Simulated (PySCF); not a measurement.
Ga(F)2(Cl)(NH3) (ClF2GaH3N), SMILES N.[F][Ga]([F])[Cl] (of its parts, which are bonded in the computed structure), neutral, multiplicity 1. Coordinates come from a PBE-D3(BJ)/def2-SVP optimisation. The structure was generated by enumeration; whether it is a known compound was not checked.

Calculation: PBE-D3(BJ)/def2-SVP (PySCF 2.14.0).

Harmonic wavenumbers (cm⁻¹): 100, 107, 138, 147, 178, 192, 391, 399, 613, 616, 655, 696, 1142, 1561, 1565, 3378, 3509, 3513. Rotational constants (GHz): 3.026, 1.872, 1.822; symmetry number 1.

Q: Work out the zero-point energy and the ideal-gas rigid-rotor harmonic-oscillator thermochemistry at 298.15 K and 1 atm.

A: ZPE = ½ Σ hcν = ½ × 18900 cm⁻¹ = 27.02 kcal/mol. H − E(el) = 32.62 kcal/mol. Entropy in cal/(mol K): translation 41.12, rotation 27.83, vibration 20.43, total 89.39. G − E(el) = 5.97 kcal/mol. Cp = 26.47 cal/(mol K). Modes under 150 cm⁻¹ make the vibrational entropy uncertain.
